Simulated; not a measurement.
Family: Si29H36 with surface Si-H replaced by Si-OH. All species are isolated molecules in the gas phase. Each species was relaxed from one start; no search for lower structures was made at this level. All members: neutral, multiplicity 1. Level: PBE0-D3(BJ)/def2-SVP // PBE-D3(BJ)/def2-SVP, beside PBE-D3(BJ)/def2-SVP at the same geometries.

```json
[
 {"species": "Si29H24(OH)12 nanodot, groups spread as far apart as possible", "HOMO–LUMO gap, PBE (eV)": "2.30", "HOMO–LUMO gap, PBE0-D3(BJ) (eV)": "4.00"},
 {"species": "Si29H27(OH)9 nanodot, groups spread as far apart as possible", "HOMO–LUMO gap, PBE (eV)": "2.64", "HOMO–LUMO gap, PBE0-D3(BJ) (eV)": "4.35"},
 {"species": "Si29H30(OH)6 nanodot, groups spread as far apart as possible", "HOMO–LUMO gap, PBE (eV)": "3.01", "HOMO–LUMO gap, PBE0-D3(BJ) (eV)": "4.73"},
 {"species": "Si29H32(OH)4 nanodot, groups spread as far apart as possible", "HOMO–LUMO gap, PBE (eV)": "3.46", "HOMO–LUMO gap, PBE0-D3(BJ) (eV)": "withheld"},
 {"species": "Si29H35(OH)1 nanodot, groups spread as far apart as possible", "HOMO–LUMO gap, PBE (eV)": "3.55", "HOMO–LUMO gap, PBE0-D3(BJ) (eV)": "5.18"},
 {"species": "Si29H36 nanodot", "HOMO–LUMO gap, PBE (eV)": "3.78", "HOMO–LUMO gap, PBE0-D3(BJ) (eV)": "5.35"}
]
```

Question: Fit y = a + b·x, y being the HOMO–LUMO gap at the first level, to the 5 complete rows by least squares, with x = the PBE value in eV. Give a, b and the rms residual, and predict the withheld value.

Answer: Means of the 5 rows: x̄ = 3.056, ȳ = 4.722 eV. Σ(x − x̄)² = 1.5149 and Σ(x − x̄)(y − ȳ) = 1.3811, so b = 0.912 and a = ȳ − b·x̄ = 1.935 eV. The rms residual is 0.031 eV. At x = 3.46 the line gives 5.09 eV. The run for Si29H32(OH)4 nanodot, groups spread as far apart as possible gave 5.09 eV, so the line is off by 0.00 eV, within twice the rms residual.

Codes: unnamed code.
